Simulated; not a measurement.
The numbers below are computed, except where a source is named.
The selenium ion Se21+, 13 electrons, occupied as [Ne] 3s2 3p1 (the NIST ground configuration). Code: a radial shooting solver on a logarithmic mesh with Libxc functionals. Model: Dirac Kohn-Sham, PBE, spin-unpolarised, spherical densities, finite nucleus; open shells fill j = l - 1/2 first; Fermi nuclear charge, rms radius 4.14 fm.

Unscreened Slater integrals over Kohn-Sham orbitals (eV). Large and small components are both included. Empty in this configuration: 3p3/2.

| integral | value |
|---|---|
| F0(3p1/2,3p1/2) | 52.169 |
| F0(3p1/2,3s1/2) | 51.209 |
| G1(3p1/2,3s1/2) | 33.183 |
| F0(3p1/2,2p3/2) | 69.022 |
| G2(3p1/2,2p3/2) | 7.3751 |
| F0(3p1/2,2p1/2) | 69.299 |
| G0(3p1/2,2p1/2) | 6.9776 |
| F0(3p1/2,3p3/2) | 51.853 |
| G2(3p1/2,3p3/2) | 26.122 |
| F0(3s1/2,3s1/2) | 50.431 |
| F0(3s1/2,2p3/2) | 66.109 |
| G1(3s1/2,2p3/2) | 6.6722 |
| F0(3s1/2,2p1/2) | 66.326 |
| G1(3s1/2,2p1/2) | 6.7069 |
| F0(3s1/2,3p3/2) | 50.921 |
| G1(3s1/2,3p3/2) | 33.215 |
| F0(2p3/2,2p3/2) | 146.33 |
| F2(2p3/2,2p3/2) | 69.525 |
| F0(2p3/2,2p1/2) | 147.92 |
| G2(2p3/2,2p1/2) | 69.378 |
| F0(2p3/2,3p3/2) | 68.320 |
| F2(2p3/2,3p3/2) | 16.992 |
| G0(2p3/2,3p3/2) | 6.8113 |
| G2(2p3/2,3p3/2) | 7.4191 |
| F0(2p1/2,2p1/2) | 149.59 |
| F0(2p1/2,3p3/2) | 68.589 |
| G2(2p1/2,3p3/2) | 7.3710 |
| F0(3p3/2,3p3/2) | 51.545 |
| F2(3p3/2,3p3/2) | 26.034 |

Cost: the calculation behind this took 0.07 s (wall time) on one thread (processor not recorded).
